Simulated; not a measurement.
`[Cl][Al]1[CH2][O]1` + NH₃ → `[NH2][Al]1[CH2][O]1` + HCl at 298.15 K and 1 bar (ligand exchange at the Al–Cl bond).

Computed with an electronic-structure code on PBE0-D4/def2-TZVP structures; ΔE is electronic, products minus reactants. CCSD(T)/CBS is the MP2 limit (def2-TZVPP, def2-QZVPP) plus CCSD(T) − MP2 in def2-TZVPP, frozen cores. This one scheme is used for every species. One conformer a species, not always the lowest.

```
              species  CCSD(T)/CBS energy (Eh)  H − E (kJ/mol)  S (J/(mol·K))
 `[Cl][Al]1[CH2][O]1`               -816.25844            97.4          301.3
                  NH₃                -56.50880           100.5          192.4
`[NH2][Al]1[CH2][O]1`               -412.35914           162.1          303.5
                  HCl               -460.38127            26.6          186.8
```

H − E and S are ideal-gas, rigid-rotor, harmonic terms from PBE0-D4/def2-TZVP, for one conformer and one mirror image of each species. 1 Eh = 2625.50 kJ/mol, R = 8.31446 J/(mol·K).

Task: By hand: ΔE, ΔH, ΔS and ΔG.

Result: ΔE = (-412.35914) + (-460.38127) − (-816.25844) − (-56.50880) = 0.02683 Eh = 70.4 kJ/mol. Δ(H − E) = 162.1 + 26.6 − 97.4 − 100.5 = -9.2, so ΔH = 61.2 kJ/mol. ΔS = 303.5 + 186.8 − 301.3 − 192.4 = -3.4 J/(mol·K). ΔG = 61.2 − 298.15 × (-3.4)/1000 = 62.2 kJ/mol.

Task: By hand: the equilibrium constant, and the temperature at which ΔG would vanish if ΔH and ΔS stayed fixed.

Result: log₁₀ K = −ΔG/(RT ln 10) = -10.9. ΔH and −TΔS have one sign here, so there is no such temperature.

The number of gas molecules stays the same, so ΔS is small and ΔH decides. A doubt of 5 kJ/mol in ΔE shifts log₁₀ K by 0.9 here. Other conformers and mirror images would add mixing entropy, several J/(mol·K) or more a flexible species. These are equilibria of isolated gas molecules and say nothing of rates. Largest T1 diagnostic: 0.014 (customary marks: 0.02 for closed shells, 0.045 for open ones).

ΔS is within the doubt of such terms, so its sign, and with it that verdict, could turn.

Wall-clock times of runs on species here (2 to 8 atoms): PBE0-D4/def2-TZVPP single point (4 runs), 0.2 to 2.9 s each; CCSD(T)/def2-QZVPP single point (2 runs), 0.95 to 10 s each; PBE0-D4/def2-TZVP relaxation (4 runs), 0.65 to 30 s each; MP2/def2-QZVPP single point (2 runs), 12 to 16 s each; CCSD(T)/def2-TZVPP single point (4 runs), 0.25 to 52 s each; PBE0-D4/def2-TZVP vibrational analysis (4 runs), 1.5 to 96 s each. They ran on 2 threads of AMD EPYC 7R13 or Arm Neoverse V1 (where recorded). Some hosts were shared, so the times are rough. The program was a development build.
